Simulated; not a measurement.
Two members of one family (Series MgX2), computed with an electronic-structure code in the gas phase. The two geometries come from different levels. Binding counts from free atoms in the multiplicity of their measured ground term, without zero-point energy. A dash marks a value that wasn't run or was left out as unsound. The structures are stationary points that may keep the symmetry of their start. Remarks come from the PBE and PBE0 runs and from stability tests at other levels; not every state was tested. HOMO above LUMO (over both spins in singlets and doublets, within one spin in higher multiplets; at PBE or PBE0), or a gap under 0.15 eV within one spin, warns that the state may not be the lowest or that an electron is smeared out.

First: Mg(OMe)2 (singlet, charge 0, r2SCAN-D4/def2-SVP geometry).

```xyz
11

Mg    0.0124   -0.0053    0.0036
O     0.6436    0.5316   -1.5624
C     1.1241    0.9555   -2.7838
H     2.1790    0.6507   -2.9451
H     1.0917    2.0593   -2.8851
H     0.5390    0.5393   -3.6299
O    -0.6225   -0.5412    1.5683
C    -1.1271   -0.9534    2.7829
H    -0.3252   -1.2610    3.4856
H    -1.8097   -1.8226    2.6773
H    -1.7052   -0.1529    3.2885
```

```tsv
level	HOMO (eV)	LUMO (eV)	gap (eV)	vertical IE (eV)	vertical triplet (eV)	binding per atom (eV)
LDA (SPW92)/def2-TZVP	-5.73	-2.06	3.67	–	–	4.32
PBE-D4/def2-TZVP	-5.58	-1.88	3.70	8.40	3.72	3.84
r2SCAN-D4/def2-TZVP	-5.86	-1.35	4.51	8.54	3.97	3.79
B97M-V/def2-TZVP	-5.96	-1.85	4.11	–	–	3.75
PBE0-D4/def2-SVP	-6.98	-1.00	5.98	–	–	3.80
```

Remarks: gap within one spin near zero at PBE or PBE0 (+1 doublet), gap within one spin near zero at PBE or PBE0 (triplet).

Second: Mg(vinyl)2 (singlet, charge 0, PBE0-D4/def2-SVP geometry).

| atom | x (Å) | y (Å) | z (Å) |
| --- | --- | --- | --- |
| Mg1 | 0.0659 | 0.0592 | -0.0466 |
| C2 | -0.4451 | 1.5925 | 1.2660 |
| C3 | -1.5162 | 2.3800 | 1.0683 |
| H4 | 0.1328 | 1.8333 | 2.1749 |
| H5 | -2.1915 | 2.2660 | 0.2075 |
| H6 | -1.7981 | 3.1968 | 1.7512 |
| C7 | 0.5724 | -1.4808 | -1.3534 |
| C8 | 1.4145 | -2.4690 | -1.0006 |
| H9 | 0.1856 | -1.5608 | -2.3824 |
| H10 | 1.8826 | -2.5279 | -0.0075 |
| H11 | 1.6971 | -3.2893 | -1.6774 |

Question: Estimate how these quantities change from the first to the second (second minus first).

Answer: 
```json
{"level": "LDA (SPW92)/def2-TZVP", "Δ HOMO (eV)": "0.08", "Δ LUMO (eV)": "0.38", "Δ gap (eV)": "0.30", "Δ vertical IE (eV)": "–", "Δ vertical triplet (eV)": "–", "Δ binding per atom (eV)": "0.14"}
{"level": "PBE-D4/def2-TZVP", "Δ HOMO (eV)": "0.03", "Δ LUMO (eV)": "0.42", "Δ gap (eV)": "0.40", "Δ vertical IE (eV)": "-0.14", "Δ vertical triplet (eV)": "0.21", "Δ binding per atom (eV)": "0.19"}
{"level": "r2SCAN-D4/def2-TZVP", "Δ HOMO (eV)": "0.08", "Δ LUMO (eV)": "0.13", "Δ gap (eV)": "0.05", "Δ vertical IE (eV)": "-0.20", "Δ vertical triplet (eV)": "-0.08", "Δ binding per atom (eV)": "0.16"}
{"level": "B97M-V/def2-TZVP", "Δ HOMO (eV)": "0.08", "Δ LUMO (eV)": "0.56", "Δ gap (eV)": "0.48", "Δ vertical IE (eV)": "–", "Δ vertical triplet (eV)": "–", "Δ binding per atom (eV)": "0.18"}
{"level": "PBE0-D4/def2-SVP", "Δ HOMO (eV)": "0.20", "Δ LUMO (eV)": "0.44", "Δ gap (eV)": "0.25", "Δ vertical IE (eV)": "–", "Δ vertical triplet (eV)": "–", "Δ binding per atom (eV)": "0.19"}
```

Time and hardware: 22 timed runs behind this (inputs of 11 atoms) took 0.95 to 38 s of wall time each (median 5.3 s), on 4 threads of AMD EPYC 7R43 or Arm Neoverse V1. Of these: PBE0-D4/def2-SVP single point (2 runs), 1 to 1.3 s each; PBE0-D4/def2-TZVP single point (2 runs), 2.9 to 3.5 s each; PBE-D4/def2-TZVP single point (6 runs), 1.5 to 14 s each; r2SCAN-D4/def2-TZVP single point (6 runs), 2.9 to 32 s each; r2SCAN-D4/def2-SVP relaxation, 18 s; PBE0-D4/def2-SVP relaxation, 38 s. Launch command: `dft run in.yaml --threads 4 --pin off --events-out ev --progress --plain --max-ram 3916MiB`. This isn't a like-for-like benchmark. The hosts were shared, so the times are rough. The program was a development build.
